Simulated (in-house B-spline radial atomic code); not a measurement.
Whole-atom quantities along the 38-electron series, configuration [Kr] 4d2. Breit and QED terms are first order and not part of the total energy; the density at the nucleus is averaged over the nuclear charge. Computed with a B-spline radial code for spherical atoms: Dirac-Hartree-Fock, average of the configuration, finite nuclei.

```csv
ion,Z,E/Z² (Eh),Σ<r²> (bohr²),n(0)/Z³ (bohr⁻³),Lamb diamagnetic shielding (ppm),repulsion over attraction,Breit energy (eV),self-energy (eV),vacuum polarisation (eV),Dirac less non-relativistic energy (Eh)
Cm58+,96,-3.1095,1.3183,8.5182,12945.8,0.068905,1120.42,1112.64,-280.23,-2918.94
Bk59+,97,-3.1239,1.2804,8.9763,13181.7,0.067967,1163.03,1165.7,-298.57,-3069.26
Cf60+,98,?,?,?,?,?,?,?,?,?
Es61+,99,-3.1532,1.2087,9.9472,13668.9,0.06612,1252.29,1279.06,-338.91,-3390.27
Fm62+,100,-3.1681,1.1748,10.459,13920.7,0.06521,1299.02,1339.63,-361.07,-3561.51
Md63+,101,?,?,?,?,?,?,?,?,?
No64+,102,-3.1986,1.1108,11.662,14443.5,0.063411,1397.07,1469.49,-410.36,-3927.97
Lr65+,103,-3.2141,1.0805,12.263,14714.1,0.062525,1448.4,1539.12,-437.33,-4123.14
Rf66+,104,-3.2299,1.0512,12.968,14992.4,0.061642,1501.44,1612.28,-466.47,-4327.6
```

Task: Fill in the row of Cf60+.

Result: E/Z² (Eh): -3.1384; Σ<r²> (bohr²): 1.2438; n(0)/Z³ (bohr⁻³): 9.4353; Lamb diamagnetic shielding (ppm): 13422.4; repulsion over attraction: 0.06704; Breit energy (eV): 1206.96; self-energy (eV): 1221.13; vacuum polarisation (eV): -318.04; Dirac less non-relativistic energy (Eh): -3226.15.

Task: Fill in the row of Md63+.

Result: E/Z² (Eh): -3.1832; Σ<r²> (bohr²): 1.1422; n(0)/Z³ (bohr⁻³): 11.041; Lamb diamagnetic shielding (ppm): 14178.9; repulsion over attraction: 0.064307; Breit energy (eV): 1347.27; self-energy (eV): 1403.05; vacuum polarisation (eV): -384.89; Dirac less non-relativistic energy (Eh): -3740.71.

Task: With what power of Z does the column «self-energy (eV)» change over this range?

Result: A fit of the logarithm of its size against log Z from Z = 96 to 104 has slope 4.63. One-loop self-energy scales as Z⁴F(Zα), with F falling from low Z to about Z = 90.

Run times: 18 timed runs behind this needed 0.04 to 0.78 s of wall time each (median 0.29 s), on one thread (processor not recorded).
